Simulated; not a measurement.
One change: `CB[SiH](O)Cl` becomes `O[SiH](Cl)CCl`.

PBE0-D4/def2-TZVP geometries, multiplicity 1. Each molecule was computed in one conformer, which needn't be the lowest.

```csv
property,`CB[SiH](O)Cl`
HOMO energy (PBE/def2-TZVPP) / eV,-6.45
LUMO energy (B3LYP/def2-TZVPP) / eV,-2.21
HOMO energy (ωB97M-V/def2-TZVPP) / eV,-9.88
HOMO–LUMO gap (ωB97M-V/def2-TZVPP) / eV,9.83
size of the dipole moment (B3LYP/def2-TZVPP) / D,2.59
size of the dipole moment (PBE/def2-TZVPP) / D,2.56
```

Question: What does the change do to each property? (Best estimate.)

Answer: The calculation gave: 
```json
{"property": "HOMO energy (PBE/def2-TZVPP) / eV", "`O[SiH](Cl)CCl`": "-7.02", "shift": "-0.57"}
{"property": "LUMO energy (B3LYP/def2-TZVPP) / eV", "`O[SiH](Cl)CCl`": "-0.42", "shift": "1.79"}
{"property": "HOMO energy (ωB97M-V/def2-TZVPP) / eV", "`O[SiH](Cl)CCl`": "-10.63", "shift": "-0.75"}
{"property": "HOMO–LUMO gap (ωB97M-V/def2-TZVPP) / eV", "`O[SiH](Cl)CCl`": "12.39", "shift": "2.56"}
{"property": "size of the dipole moment (B3LYP/def2-TZVPP) / D", "`O[SiH](Cl)CCl`": "1.58", "shift": "-1.01"}
{"property": "size of the dipole moment (PBE/def2-TZVPP) / D", "`O[SiH](Cl)CCl`": "1.51", "shift": "-1.05"}
```

With PBE0 the HOMO falls by 0.66 eV and the LUMO rises by 1.86 eV, so the gap widens by about 2.52 eV. PBE moves the HOMO by -0.57 eV and ωB97M-V by -0.75 eV. Dipoles are sizes alone; their direction can turn.

B3LYP here is the variant with VWN-RPA as its local correlation; programs differ in this.

Positive LUMOs are unbound, so they and the gaps depend on the basis.

Wall-clock times of runs on species here (9 to 11 atoms): PBE0-D4/def2-TZVPP single point (2 runs), 3.6 to 6 s each; wB97M-V/def2-TZVPP single point (2 runs), 14 to 19 s each; PBE0-D4/def2-TZVP relaxation (2 runs), 55 to 90 s each. They ran on 4 threads of Arm Neoverse N1 or Arm Neoverse V1. The hosts were shared, so the times are rough. The program was a development build.
